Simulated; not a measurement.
Coulomb parameter of the 5f shell of the uranium ion U3+ in the model configuration [Rn] 5f2 7s1, as a second difference U = [E(n + 0.25) + E(n - 0.25) - 2 E(n)] / (0.25)^2 with all orbitals relaxed. "Bare": the charge of the atom changes with n. "Screened": the 7s shell takes up the change at fixed total charge, which measures U(5f,5f) + U(7s,7s) - 2 U(5f,7s). Method: scalar-relativistic Kohn-Sham, LDA (Slater exchange, Perdew-Wang correlation), spin-unpolarised, spherical densities, finite nucleus; Fermi nuclear charge, rms radius 5.8571 fm; computed with a radial shooting solver on a logarithmic mesh with Libxc functionals. Estimate both.

Answer. U(bare) = 14.031 eV, U(screened by 7s) = 3.759 eV, against the Slater integral F0(5f,5f) = 18.442 eV with frozen orbitals.

Cost: 5 timed runs behind this needed 0.24 to 0.25 s of wall time each (median 0.24 s), on one thread (processor not recorded).
